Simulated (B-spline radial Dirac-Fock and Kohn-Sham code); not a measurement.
# Form factor and incoherent scattering function of Rn⁶⁷⁺

System: radon as Rn⁶⁷⁺ in the configuration [Ar] 3d1.

Model: relativistic Hartree-Fock (Dirac-Fock) wave functions, averaged over the configuration. Program: a radial finite-basis atomic code. f₀ is the Fourier transform of the spherical electron density, S the Waller-Hartree incoherent function, and s = sin θ/λ. The electron scattering factor follows from the Mott-Bethe formula f_e = 0.023934 Å⁻¹·(Z − f₀)/s².

```tsv
s (Å⁻¹)	f₀	S	f_e (Å)
0	19.000	0.000	–
0.05	18.995	0.005	641.479
0.1	18.980	0.022	160.406
0.15	18.955	0.048	71.318
0.2	18.920	0.086	40.138
0.25	18.875	0.134	25.705
0.3	18.820	0.192	17.865
0.35	18.756	0.260	13.138
0.4	18.682	0.338	10.070
0.45	18.599	0.426	7.966
0.5	18.506	0.523	6.462
0.6	18.295	0.742	4.501
0.7	18.051	0.994	3.319
0.8	17.775	1.274	2.551
0.9	17.471	1.580	2.025
1	17.140	1.907	1.648
1.1	16.787	2.252	1.369
1.2	16.413	2.610	1.157
1.4	15.617	3.355	0.859
1.6	14.777	4.116	0.666
1.8	13.916	4.872	0.532
2	13.057	5.607	0.436
2.5	11.032	7.298	0.287
3	9.326	8.737	0.204
3.5	8.006	9.933	0.152
4	7.040	10.919	0.118
5	5.820	12.429	0.077
6	5.020	13.565	0.054
```

f₀ starts at the number of electrons, 19, and has fallen to half at s ≈ 2.95 Å⁻¹. The sum of ⟨r²⟩ over the electrons is 0.2734 bohr². For an ion f_e diverges as s goes to zero, because of the net charge.

Values without a named source are computed, but for edge energies of neutral atoms, which are taken from tables.
